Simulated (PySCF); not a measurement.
Someone meant to run CAMB3LYP/6-31G run with PySCF on C$_{4}$H$_{7}$O (SMILES C[CH]C(C)=O), doublet, at a GFN2-xTB geometry.

The PySCF input:
```python
from pyscf import gto, scf, dft

mol = gto.Mole()
mol.atom = '''
    C    -1.986687    0.384292   -0.022438
    C    -0.634921    0.435169    0.550983
    C     0.482822   -0.157344   -0.108465
    C     1.813552   -0.025574    0.604262
    O     0.381134   -0.739323   -1.188011
    H    -1.965144   -0.148758   -0.970356
    H    -2.379372    1.392994   -0.175186
    H    -2.678419   -0.111482    0.663766
    H    -0.486000    0.934119    1.496775
    H     1.752645   -0.473461    1.594062
    H     2.588686   -0.523778    0.029133
    H     2.069932    1.025694    0.719844
'''
mol.basis = '6-31g'
mol.charge = 0
mol.spin = 1
mol.verbose = 4
mol.build()

mf = dft.UKS(mol)
mf.xc = 'camb3lyp'
mf.omega = 0
mf.kernel()
```

The log (banner, timings and long lists left out):

```
PySCF version 2.14.0

[INPUT] verbose = 4
[INPUT] num. atoms = 12
[INPUT] num. electrons = 39
[INPUT] charge = 0
[INPUT] spin (= nelec alpha-beta = 2S) = 1
[INPUT] symmetry False subgroup None
[INPUT] Mole.unit = angstrom
[INPUT] Symbol           X                Y                Z      unit          X                Y                Z       unit  Magmom
[INPUT]  1 C     -1.986687000000   0.384292000000  -0.022438000000 AA   -3.754294325234   0.726206631861  -0.042401674783 Bohr   0.0
[INPUT]  2 C     -0.634921000000   0.435169000000   0.550983000000 AA   -1.199826800735   0.822350227901   1.041206969291 Bohr   0.0
[INPUT]  3 C      0.482822000000  -0.157344000000  -0.108465000000 AA    0.912401346915  -0.297337067344  -0.204969144101 Bohr   0.0
[INPUT]  4 C      1.813552000000  -0.025574000000   0.604262000000 AA    3.427116592657  -0.048327855910   1.141889687482 Bohr   0.0
[INPUT]  5 O      0.381134000000  -0.739323000000  -1.188011000000 AA    0.720238876760  -1.397117987592  -2.245015422971 Bohr   0.0
[INPUT]  6 H     -1.965144000000  -0.148758000000  -0.970356000000 AA   -3.713583955332  -0.281111878838  -1.833707083328 Bohr   0.0
[INPUT]  7 H     -2.379372000000   1.392994000000  -0.175186000000 AA   -4.496361428459   2.632377153162  -0.331053560858 Bohr   0.0
[INPUT]  8 H     -2.678419000000  -0.111482000000   0.663766000000 AA   -5.061478356831  -0.210670447819   1.254335950798 Bohr   0.0
[INPUT]  9 H     -0.486000000000   0.934119000000   1.496775000000 AA   -0.918406896539   1.765229077753   2.828494820096 Bohr   0.0
[INPUT] 10 H      1.752645000000  -0.473461000000   1.594062000000 AA    3.312019043588  -0.894711620663   3.012340605576 Bohr   0.0
[INPUT] 11 H      2.588686000000  -0.523778000000   0.029133000000 AA    4.891907562496  -0.989796970072   0.055053391187 Bohr   0.0
[INPUT] 12 H      2.069932000000   1.025694000000   0.719844000000 AA    3.911604576473   1.938280747610   1.360308012411 Bohr   0.0

nuclear repulsion = 167.895402958805
number of shells = 39
number of NR pGTOs = 138
number of NR cGTOs = 59
basis = 6-31g
ecp = {}

******** <class 'pyscf.dft.uks.UKS'> ********
method = UKS
initial guess = minao
damping factor = 0
level_shift factor = 0
DIIS = <class 'pyscf.scf.diis.CDIIS'>
diis_start_cycle = 1
diis_space = 8
diis_damp = 0
SCF conv_tol = 1e-09
SCF conv_tol_grad = None
SCF max_cycles = 50
direct_scf = True
direct_scf_tol = 1e-13
number electrons alpha = 20  beta = 19
XC library pyscf.dft.libxc version 7.1.2
    S. Lehtola, C. Steigemann, M. J. T. Oliveira, and M. A. L. Marques,  SoftwareX 7, 1–5 (2018)
XC functionals = camb3lyp
    T. Yanai, D. P. Tew, and N. C. Handy,  Chem. Phys. Lett. 393, 51 (2004)
radial grids:
    Treutler-Ahlrichs [JCP 102, 346 (1995); DOI:10.1063/1.469408] (M4) radial grids

becke partition: Becke, JCP 88, 2547 (1988); DOI:10.1063/1.454033
pruning grids: <function nwchem_prune>
grids dens level: 3
symmetrized grids: False
atomic radii adjust function: <function treutler_atomic_radii_adjust>
small_rho_cutoff = 0
Set gradient conv threshold to 3.16228e-05
tot grids = 139216
init E= -243.631104816513

cycle= 1 E= -242.880769954972  delta_E= 0.75  |g|= 0.749  |ddm|= 2.28
cycle= 2 E= -242.720520642095  delta_E= 0.16  |g|= 1.02  |ddm|= 2.02
cycle= 3 E= -243.157131273798  delta_E= -0.437  |g|= 0.08  |ddm|= 1.41
cycle= 4 E= -243.163992869512  delta_E= -0.00686  |g|= 0.0412  |ddm|= 0.133
cycle= 5 E= -243.166869086908  delta_E= -0.00288  |g|= 0.0255  |ddm|= 0.0795
cycle= 6 E= -243.169350723712  delta_E= -0.00248  |g|= 0.0181  |ddm|= 0.0923
cycle= 7 E= -243.170723950986  delta_E= -0.00137  |g|= 0.0142  |ddm|= 0.0641
cycle= 8 E= -243.171885948292  delta_E= -0.00116  |g|= 0.00919  |ddm|= 0.0731
cycle= 9 E= -243.172461175024  delta_E= -0.000575  |g|= 0.00281  |ddm|= 0.0809
cycle= 10 E= -243.172475556587  delta_E= -1.44e-05  |g|= 0.0012  |ddm|= 0.00815
cycle= 11 E= -243.172481411882  delta_E= -5.86e-06  |g|= 0.000555  |ddm|= 0.00768
cycle= 12 E= -243.17248184697  delta_E= -4.35e-07  |g|= 0.000211  |ddm|= 0.00225
cycle= 13 E= -243.172481953147  delta_E= -1.06e-07  |g|= 0.000102  |ddm|= 0.0012
cycle= 14 E= -243.172481964982  delta_E= -1.18e-08  |g|= 5.99e-05  |ddm|= 0.000171
cycle= 15 E= -243.172481976365  delta_E= -1.14e-08  |g|= 2.66e-05  |ddm|= 0.000466
cycle= 16 E= -243.17248197819  delta_E= -1.82e-09  |g|= 9.09e-06  |ddm|= 0.000177
cycle= 17 E= -243.172481978424  delta_E= -2.34e-10  |g|= 3.48e-06  |ddm|= 5.14e-05
Extra cycle  E= -243.172481978436  delta_E= -1.19e-11  |g|= 2.02e-06  |ddm|= 5.15e-06
converged SCF energy = -243.172481978436  <S^2> = 0.9139932  2S+1 = 2.1577703
```

Question: Find the mistake and give the fix.

Answer: mf.omega = 0 was set on a range-separated functional. The run ends without an error, but with the wrong result: -243.17248 Eh against -231.62716 Eh for the correct input (-11.55 Eh). Signs: <S^2> 0.91 in place of 0.77. Mend: drop the line.
```diff
 mf.xc = 'camb3lyp'
-mf.omega = 0
 mf.kernel()
```
